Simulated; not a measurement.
A set of 12 reactions (hydrolysis), with CCSD(T)/CBS values in kJ/mol:

```
                                                                               reaction      ΔE
`C[O][Mo]([OH])([F])([F])([F])[Cl]` + H₂O → `[OH][Mo]([OH])([F])([F])([F])[Cl]` + CH₃OH    57.6
                                             `[F][Sn][Cl]` + H₂O → `[OH][Sn][Cl]` + H–F    39.1
                                `FC[SiH2][NH][AlH2]` + H₂O → `O[SiH2][NH][AlH2]` + `CF`   -96.8
                                           `ClC[SiH](Cl)I` + H₂O → `O[SiH](Cl)CCl` + HI   -15.3
                                 `[OH][AlH][SiH2]P` + H₂O → `[OH][AlH][OH]` + `[SiH3]P`  -129.7
                       `[F][In]([SH])[O][SiH3]` + H₂O → `[OH][In]([SH])[O][SiH3]` + H–F    23.8
                                                `F[SiH2]C=S` + H₂O → `O[SiH2]C=S` + H–F    34.4
                                               `CB[SiH2]SC` + H₂O → `CB[SiH2]O` + CH₃SH   -15.4
                                            `CO[SiH](C)Cl` + H₂O → `CO[SiH](O)Cl` + CH₄  -108.7
                                  `C[SiH2][SiH](F)Cl` + H₂O → `C[SiH2][SiH](O)Cl` + H–F    37.0
                                  `C[SiH2][SiH](F)Cl` + H₂O → `O[SiH2][SiH](F)Cl` + CH₄   -81.5
                                                    `BC[SiH3]` + H₂O → `BO` + `C[SiH3]`  -120.9
```

Program: an electronic-structure code. Geometries: PBE0-D4/def2-TZVP. ΔE: electronic, gas phase. CCSD(T)/CBS is the MP2 limit (def2-TZVPP, def2-QZVPP) plus CCSD(T) − MP2 in def2-TZVPP, frozen cores. This one scheme is used for every species. DFT in def2-TZVPP. B3LYP here is the variant with VWN-RPA as its local correlation; programs differ in this. Elements past krypton have def2 core potentials. For I, In, Mo, Sn outer-core shells are correlated without core-valence functions, which leaves a few kJ/mol of doubt a bond. One conformer a species, not always the lowest. Close contacts that the SMILES don't draw, and that count in the energies: Al···F 2.01 Å in `FC[SiH2][NH][AlH2]`.

Task: Give the mean, mean absolute and largest difference (level minus CCSD(T)/CBS, kJ/mol) for: r2SCAN-D4, B3LYP-D4, ωB97M-V, B2PLYP, PBE, r2SCAN, PBE0, B3LYP, MP2/def2-TZVPP, SCS-MP2/def2-TZVPP, CCSD/def2-TZVPP, MP2/def2-QZVPP, HF/CBS(def2), CCSD/CBS(def2). (Best estimate.)

Result: The calculation gave: 
```json
{"level": "r2SCAN-D4", "mean": "-2.3", "mean absolute": "4.6", "largest": "-10.9"}
{"level": "B3LYP-D4", "mean": "-3.4", "mean absolute": "5.8", "largest": "-9.4"}
{"level": "ωB97M-V", "mean": "-3.0", "mean absolute": "5.2", "largest": "-13.1"}
{"level": "B2PLYP", "mean": "-5.9", "mean absolute": "8.3", "largest": "-13.1"}
{"level": "PBE", "mean": "0.6", "mean absolute": "5.2", "largest": "-16.0"}
{"level": "r2SCAN", "mean": "-2.9", "mean absolute": "5.5", "largest": "-12.6"}
{"level": "PBE0", "mean": "-0.3", "mean absolute": "4.5", "largest": "-15.6"}
{"level": "B3LYP", "mean": "-6.7", "mean absolute": "11.6", "largest": "-17.4"}
{"level": "MP2/def2-TZVPP", "mean": "-2.9", "mean absolute": "4.6", "largest": "-10.9"}
{"level": "SCS-MP2/def2-TZVPP", "mean": "-5.1", "mean absolute": "6.0", "largest": "-13.7"}
{"level": "CCSD/def2-TZVPP", "mean": "-4.6", "mean absolute": "5.1", "largest": "-14.7"}
{"level": "MP2/def2-QZVPP", "mean": "-0.9", "mean absolute": "4.1", "largest": "11.1"}
{"level": "HF/CBS(def2)", "mean": "-11.0", "mean absolute": "19.4", "largest": "-29.9"}
{"level": "CCSD/CBS(def2)", "mean": "-1.3", "mean absolute": "2.6", "largest": "-4.6"}
```

The largest T1 diagnostic in the set is 0.025, for `[OH][Mo]([OH])([F])([F])([F])[Cl]` (customary mark 0.02).

CCSD(T)/CBS is a level of theory with its own doubt, and the functionals carry their triple-zeta basis error, so these figures describe this set and don't rank the functionals.

Wall times of runs on species here (2 to 14 atoms): PBE0-D4/def2-TZVPP single point (32 runs), 0.15 to 11 s each on 2 to 4 threads, plus one NVIDIA H100 GPU for 2 of the runs; B97M-V/def2-TZVPP single point (26 runs), 0.45 to 17 s each on 2 to 4 threads, plus one NVIDIA H100 GPU for one of the runs; wB97M-V/def2-TZVPP single point (32 runs), 0.55 to 22 s each on 2 to 4 threads, plus one NVIDIA H100 GPU for 2 of the runs; CCSD(T)/def2-QZVPP single point (11 runs), 0.75 to 87 s each on 2 to 4 threads, plus one NVIDIA H100 GPU for one of the runs; PBE0-D4/def2-TZVP relaxation (32 runs), 0.76 s to 4.3 min each on 2 to 4 threads, plus one NVIDIA H100 GPU for 3 of the runs; PBE0-D4/def2-TZVP vibrational analysis (26 runs), 0.8 s to 4.4 min each on 2 to 4 threads, plus one NVIDIA H100 GPU for one of the runs. They ran on various AMD EPYC, Arm Neoverse and Intel Xeon processors (where recorded). Some hosts and some GPUs were shared, and the program was a development build.
